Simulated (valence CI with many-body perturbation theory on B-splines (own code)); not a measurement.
Results of a calculation; reference values are marked as such.
# Ladder of approximations for Rn13+

Level of theory: configuration interaction combined with many-body perturbation theory (CI+MBPT): five valence electrons over a frozen Dirac-Fock core [Xe] 4f14, a basis of 7 s, 7 p, 8 d, 6 f, 4 g, 1 h functions for each j, with the one-electron correlation potential Σ1, the two-electron term Σ2, the three-electron term Σ3, Breit, model QED; selected CI, second order for the rest (own B-spline code, finite nucleus).

No measured levels were compared; by estimate terms of the open shell hold to 2 to 4 % of their energy, and close levels can change places. Among the levels kept, up to 340 cm⁻¹ of a level comes from second order outside the variational space, and about a tenth of that is noise between levels of different J, which matters for small intervals. The list stops below the first excitations out of the core. Only levels of the ground parity were solved; by the run's estimate the other parity begins above the list, which can be wrong where configurations are misplaced.

Each rung adds one term. CI alone is the Dirac-Coulomb CI over the frozen core; QED comes last and gives the full result, which names the levels. Energies are above (5d3/2^4 5d5/2) J=5/2 on the same rung, in eV.

Levels are named by their leading jj configuration (3d3/2^4 stands for four electrons in 3d with j = 3/2), which in mixed levels can hold well under half, so a name can repeat and another be missing. Letters in brackets count levels of one name in rising energy.

| Level | CI alone | Σ1 | Σ2 | Σ3 | Breit | QED | Full |
| --- | --- | --- | --- | --- | --- | --- | --- |
| (5d3/2^3 5d5/2^2) J=5/2 [a] | 3.602 | +0.0801 | -0.0162 | -0.0013 | -0.0562 | +0.0091 | 3.617 |
| (5d3/2^3 5d5/2^2) J=7/2 [a] | 5.850 | +0.0987 | -0.1195 | -0.0374 | -0.0641 | +0.0103 | 5.738 |
| (5d3/2^3 5d5/2^2) J=3/2 [a] | 5.931 | +0.0986 | +0.0174 | -0.0549 | -0.0591 | +0.0104 | 5.943 |
| (5d3/2^3 5d5/2^2) J=11/2 | 6.406 | +0.1059 | -0.2131 | -0.0317 | -0.0757 | +0.0106 | 6.202 |
| (5d3/2^3 5d5/2^2) J=9/2 | 6.919 | +0.1137 | -0.1826 | -0.0406 | -0.0759 | +0.0115 | 6.745 |
| (5d3/2^3 5d5/2^2) J=5/2 [b] | 7.059 | +0.1266 | -0.0742 | -0.0476 | -0.0843 | +0.0133 | 6.993 |
| (5d3/2^3 5d5/2^2) J=1/2 | 7.294 | +0.1237 | +0.0581 | -0.0609 | -0.0753 | +0.0129 | 7.353 |
| (5d3/2^3 5d5/2^2) J=7/2 [b] | 8.347 | +0.1144 | -0.1636 | -0.1013 | -0.0705 | +0.0113 | 8.137 |
| (5d3/2^2 5d5/2^3) J=5/2 [a] | 9.258 | +0.1901 | +0.0843 | -0.0385 | -0.1267 | +0.0208 | 9.388 |
| (5d3/2^3 5d5/2^2) J=3/2 [b] | 9.973 | +0.1457 | +0.1056 | -0.0826 | -0.0880 | +0.0151 | 10.069 |
| (5d3/2^2 5d5/2^3) J=7/2 [a] | 10.384 | +0.2163 | -0.0484 | -0.0512 | -0.1480 | +0.0235 | 10.376 |
| (5d3/2^2 5d5/2^3) J=11/2 | 10.845 | +0.2234 | -0.1944 | -0.0335 | -0.1562 | +0.0237 | 10.708 |
| (5d3/2^2 5d5/2^3) J=9/2 [a] | 11.123 | +0.2170 | -0.1208 | -0.0547 | -0.1488 | +0.0231 | 11.039 |
| (5d3/2^2 5d5/2^3) J=1/2 [a] | 11.132 | +0.2316 | +0.0612 | -0.0597 | -0.1492 | +0.0250 | 11.241 |
| (5d3/2^2 5d5/2^3) J=3/2 [a] | 11.477 | +0.2293 | +0.2009 | -0.0733 | -0.1503 | +0.0250 | 11.708 |
| (5d3/2^2 5d5/2^3) J=13/2 | 11.972 | +0.2326 | -0.2816 | -0.0434 | -0.1677 | +0.0243 | 11.737 |
| (5d3/2^2 5d5/2^3) J=5/2 [b] | 11.981 | +0.2267 | -0.0151 | -0.0761 | -0.1490 | +0.0241 | 11.992 |
| (5d3/2^2 5d5/2^3) J=9/2 [b] | 13.080 | +0.2304 | +0.0191 | -0.0908 | -0.1555 | +0.0244 | 13.108 |
| (5d3/2^2 5d5/2^3) J=7/2 [b] | 13.496 | +0.2346 | -0.1320 | -0.1025 | -0.1590 | +0.0247 | 13.362 |
| (5d3/2^2 5d5/2^3) J=5/2 [c] | 13.477 | +0.2334 | +0.0630 | -0.0978 | -0.1495 | +0.0247 | 13.551 |
| (5d3/2^2 5d5/2^3) J=3/2 [b] | 14.247 | +0.2244 | -0.0708 | -0.1981 | -0.1417 | +0.0232 | 14.084 |
| (5d3/2^2 5d5/2^3) J=1/2 [b] | 14.700 | +0.2315 | +0.0107 | -0.1480 | -0.1476 | +0.0246 | 14.671 |
| (5d3/2^2 5d5/2^3) J=7/2 [c] | 14.719 | +0.2436 | +0.0270 | -0.1175 | -0.1609 | +0.0255 | 14.736 |
| (5d3/2 5d5/2^4) J=5/2 [a] | 15.558 | +0.3384 | +0.2666 | -0.0940 | -0.2298 | +0.0374 | 15.877 |
| (5d3/2^2 5d5/2^3) J=9/2 [c] | 16.129 | +0.2577 | -0.0952 | -0.1286 | -0.1678 | +0.0265 | 16.022 |
| (5d3/2 5d5/2^4) J=7/2 [a] | 17.090 | +0.3531 | +0.1865 | -0.1107 | -0.2415 | +0.0386 | 17.316 |
| (5d3/2 5d5/2^4) J=11/2 | 17.738 | +0.3596 | +0.0587 | -0.0899 | -0.2508 | +0.0387 | 17.854 |
| (5d3/2 5d5/2^4) J=3/2 [a] | 17.636 | +0.3375 | +0.2358 | -0.1121 | -0.2212 | +0.0366 | 17.913 |
| (5d3/2^2 5d5/2^3) J=5/2 [d] | 18.493 | +0.2964 | +0.1160 | -0.1738 | -0.1865 | +0.0307 | 18.576 |
| (5d3/2^2 5d5/2^3) J=3/2 [c] | 18.982 | +0.2374 | -0.1279 | -0.2255 | -0.1465 | +0.0246 | 18.745 |
| (5d3/2 5d5/2^4) J=9/2 | 19.157 | +0.3412 | -0.0194 | -0.1539 | -0.2339 | +0.0368 | 19.128 |

The middle columns are the shifts that each term adds.

Task: How does the ionisation energy move along the ladder, and which term matters most?

Result: CI alone 261.24, + Σ1 262.99, + Σ2 264.70, + Σ3 264.72, + Breit 264.71, + QED 264.73 eV. The largest step is Σ1, 1.75 eV, with Σ2 about as large (1.71). NIST lists 264 ± 3 eV (theoretical).

Run time: the calculation behind this took 8.2 min (wall time) on one thread of Arm Neoverse V2. The host was shared, so the time is rough.
